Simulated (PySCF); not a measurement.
Intended: C$_{5}$H$_{5}$B (SMILES C#CB(C)C#C), singlet, geometry from GFN2-xTB, PBE/6-31G (PySCF).

PySCF was given this input:
```python
from pyscf import gto, scf, dft

mol = gto.Mole()
mol.atom = '''
    B     0.212109   -0.235336    0.163140
    C    -1.220754   -0.598000   -0.138447
    C    -2.363815   -0.897297   -0.376134
    H    -3.361749   -1.158065   -0.583627
    C     0.714524    1.126198   -0.252304
    C     1.116973    2.212844   -0.583373
    H     1.468518    3.161379   -0.872567
    C     1.175213   -1.242708    0.906438
    H     1.465282   -0.831679    1.873730
    H     2.101442   -1.380530    0.349873
    H     0.733109   -2.220653    1.079813
'''
mol.basis = '6-31g'
mol.charge = 0
mol.spin = 0
mol.verbose = 4
mol.build()

mf = dft.RKS(mol)
mf.xc = 'pbe,'
mf.kernel()
```

The log (banner, timings and long lists left out):

```
PySCF version 2.14.0

[INPUT] verbose = 4
[INPUT] num. atoms = 11
[INPUT] num. electrons = 40
[INPUT] charge = 0
[INPUT] spin (= nelec alpha-beta = 2S) = 0
[INPUT] symmetry False subgroup None
[INPUT] Mole.unit = angstrom
[INPUT] Symbol           X                Y                Z      unit          X                Y                Z       unit  Magmom
[INPUT]  1 B      0.212109000000  -0.235336000000   0.163140000000 AA    0.400827918555  -0.444720587251   0.308289919962 Bohr   0.0
[INPUT]  2 C     -1.220754000000  -0.598000000000  -0.138447000000 AA   -2.306890725467  -1.130056222490  -0.261626912768 Bohr   0.0
[INPUT]  3 C     -2.363815000000  -0.897297000000  -0.376134000000 AA   -4.466962959139  -1.695645582394  -0.710790246137 Bohr   0.0
[INPUT]  4 H     -3.361749000000  -1.158065000000  -0.583627000000 AA   -6.352784909530  -2.188425684444  -1.102895188902 Bohr   0.0
[INPUT]  5 C      0.714524000000   1.126198000000  -0.252304000000 AA    1.350254669429   2.128205782033  -0.476785460132 Bohr   0.0
[INPUT]  6 C      1.116973000000   2.212844000000  -0.583373000000 AA    2.110773058534   4.181669116387  -1.102415198466 Bohr   0.0
[INPUT]  7 H      1.468518000000   3.161379000000  -0.872567000000 AA    2.775096828994   5.974140485951  -1.648912655333 Bohr   0.0
[INPUT]  8 C      1.175213000000  -1.242708000000   0.906438000000 AA    2.220830708028  -2.348377772806   1.712919568899 Bohr   0.0
[INPUT]  9 H      1.465282000000  -0.831679000000   1.873730000000 AA    2.768981675255  -1.571645533552   3.540836531381 Bohr   0.0
[INPUT] 10 H      2.101442000000  -1.380530000000   0.349873000000 AA    3.971149846658  -2.608823606746   0.661164148380 Bohr   0.0
[INPUT] 11 H      0.733109000000  -2.220653000000   1.079813000000 AA    1.385375229454  -4.196425987694   2.040550835745 Bohr   0.0

nuclear repulsion = 159.061813100148
number of shells = 40
number of NR pGTOs = 152
number of NR cGTOs = 64
basis = 6-31g
ecp = {}

******** <class 'pyscf.dft.rks.RKS'> ********
method = RKS
initial guess = minao
damping factor = 0
level_shift factor = 0
DIIS = <class 'pyscf.scf.diis.CDIIS'>
diis_start_cycle = 1
diis_space = 8
diis_damp = 0
SCF conv_tol = 1e-09
SCF conv_tol_grad = None
SCF max_cycles = 50
direct_scf = True
direct_scf_tol = 1e-13
XC library pyscf.dft.libxc version 7.1.2
    S. Lehtola, C. Steigemann, M. J. T. Oliveira, and M. A. L. Marques,  SoftwareX 7, 1–5 (2018)
XC functionals = pbe,
    J. P. Perdew, K. Burke, and M. Ernzerhof,  Phys. Rev. Lett. 77, 3865 (1996)
    J. P. Perdew, K. Burke, and M. Ernzerhof,  Phys. Rev. Lett. 78, 1396 (1997)
radial grids:
    Treutler-Ahlrichs [JCP 102, 346 (1995); DOI:10.1063/1.469408] (M4) radial grids

becke partition: Becke, JCP 88, 2547 (1988); DOI:10.1063/1.454033
pruning grids: <function nwchem_prune>
grids dens level: 3
symmetrized grids: False
atomic radii adjust function: <function treutler_atomic_radii_adjust>
small_rho_cutoff = 0
Set gradient conv threshold to 3.16228e-05
Initial guess from minao.
tot grids = 133680
init E= -217.149888947695
  HOMO = -0.287792356405344  LUMO = -0.124570376734249  gap/eV = 4.44150
cycle= 1 E= -216.566818002969  delta_E= 0.583  |g|= 0.56  |ddm|= 3.66
  HOMO = -0.124099644321964  LUMO = -0.00940611351039733  gap/eV = 3.12097
cycle= 2 E= -216.412953815469  delta_E= 0.154  |g|= 0.909  |ddm|= 1.64
  HOMO = -0.184654887164019  LUMO = -0.0566401424591974  gap/eV = 3.48346
cycle= 3 E= -216.591306577329  delta_E= -0.178  |g|= 0.496  |ddm|= 1.29
  HOMO = -0.197952817254131  LUMO = -0.0592396744826893  gap/eV = 3.77458
cycle= 4 E= -216.660648775799  delta_E= -0.0693  |g|= 0.0349  |ddm|= 0.479
  HOMO = -0.201292322794023  LUMO = -0.0622187344238494  gap/eV = 3.78439
cycle= 5 E= -216.660896836327  delta_E= -0.000248  |g|= 0.018  |ddm|= 0.0569
  HOMO = -0.199233618241847  LUMO = -0.0611965649504751  gap/eV = 3.75618
cycle= 6 E= -216.660988779939  delta_E= -9.19e-05  |g|= 0.00376  |ddm|= 0.0278
  HOMO = -0.199266231139678  LUMO = -0.0608068363802388  gap/eV = 3.76767
cycle= 7 E= -216.660993246557  delta_E= -4.47e-06  |g|= 0.000861  |ddm|= 0.00658
  HOMO = -0.199299612036669  LUMO = -0.0608785737902509  gap/eV = 3.76663
cycle= 8 E= -216.660993365829  delta_E= -1.19e-07  |g|= 0.000715  |ddm|= 0.00163
  HOMO = -0.199304926617426  LUMO = -0.0608886405912505  gap/eV = 3.76650
cycle= 9 E= -216.660993508419  delta_E= -1.43e-07  |g|= 4.21e-05  |ddm|= 0.000668
  HOMO = -0.199304803658563  LUMO = -0.0608903479227068  gap/eV = 3.76645
cycle= 10 E= -216.660993508933  delta_E= -5.14e-10  |g|= 1.19e-05  |ddm|= 7.43e-05
  HOMO = -0.199304781749302  LUMO = -0.0608899159834366  gap/eV = 3.76646
Extra cycle  E= -216.660993508771  delta_E= 1.62e-10  |g|= 2.59e-05  |ddm|= 4.8e-05
converged SCF energy = -216.660993508771
```

### Question
Diagnose this run.

### Answer
A comma was put behind the name, which keeps the exchange part alone. The run ends without an error, but with the wrong result: -216.66099 Eh against -217.92730 Eh for the correct input (794.6 kcal/mol). Signs: functional in use pbe, in place of pbe. Mend: 'pbe'.
```diff
 mf = dft.RKS(mol)
-mf.xc = 'pbe,'
+mf.xc = 'pbe'
 mf.kernel()
```
